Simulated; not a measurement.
No2+, configuration [Hg] 5f14 6p5 6f1 (not the ground configuration).

Method: Dirac Kohn-Sham, PBE, spin-unpolarised, spherical densities, finite nucleus; open shells fill j = l - 1/2 first; Fermi nuclear charge, rms radius 5.9 fm (estimated from 0.836 A^(1/3) + 0.57 fm); computed with a radial shooting solver on a logarithmic mesh with Libxc functionals.

Energy parts (eV):
part                       energy
total                 -1000227.50
kinetic                1306357.28
electron-nucleus      -2656214.30
Hartree                 365482.92
exchange-correlation    -15853.39

Orbitals (lengths in bohr, moments of r in powers of bohr):
\begin{tabular}{lrrr}
orbital & occ. & eigenvalue (eV) & <1/r> \\ \hline
1s1/2 & 2 & -149491.2 & 149.4 \\
2s1/2 & 2 & -29098.57 & 38.79 \\
2p1/2 & 2 & -28212.70 & 38.91 \\
2p3/2 & 4 & -21726.56 & 25.71 \\
3s1/2 & 2 & -7591.229 & 13.91 \\
3p1/2 & 2 & -7173.776 & 13.85 \\
3p3/2 & 4 & -5639.521 & 10.34 \\
3d3/2 & 4 & -4983.482 & 10.24 \\
3d5/2 & 6 & -4693.428 & 9.622 \\
4s1/2 & 2 & -2058.150 & 5.963 \\
4p1/2 & 2 & -1861.564 & 5.863 \\
4p3/2 & 4 & -1441.406 & 4.663 \\
4d3/2 & 4 & -1131.839 & 4.491 \\
4d5/2 & 6 & -1058.141 & 4.271 \\
4f5/2 & 6 & -650.1803 & 4.038 \\
4f7/2 & 8 & -629.4672 & 3.956 \\
5s1/2 & 2 & -492.2618 & 2.716 \\
5p1/2 & 2 & -409.8003 & 2.606 \\
5p3/2 & 4 & -299.2844 & 2.142 \\
5d3/2 & 4 & -178.8095 & 1.922 \\
5d5/2 & 6 & -162.6139 & 1.832 \\
5f5/2 & 6 & -30.1586 & 1.317 \\
5f7/2 & 8 & -27.7761 & 1.275 \\
6s1/2 & 2 & -86.5883 & 1.125 \\
6p1/2 & 2 & -61.7025 & 1.003 \\
6p3/2 & 3 & -44.4987 & 0.8068 \\
6f5/2 & 1 & -6.2322 & 0.2022 \\
6f7/2 & 0 & -6.2025 & 0.2014 \\
\end{tabular}

The highest occupied level is 6f5/2 at -6.232 eV. The electron density at the nucleus is 1.449e+07 e/bohr^3. Summed over all electrons, <r^2> = 84.33 bohr^2, which gives a Langevin (diamagnetic) susceptibility term of -66.8 x 10^-6 cm^3/mol. The density falls to 0.001 e/bohr^3 at r = 3.80 bohr.

Run time: the calculation behind this took 0.21 s on one thread (processor not recorded).
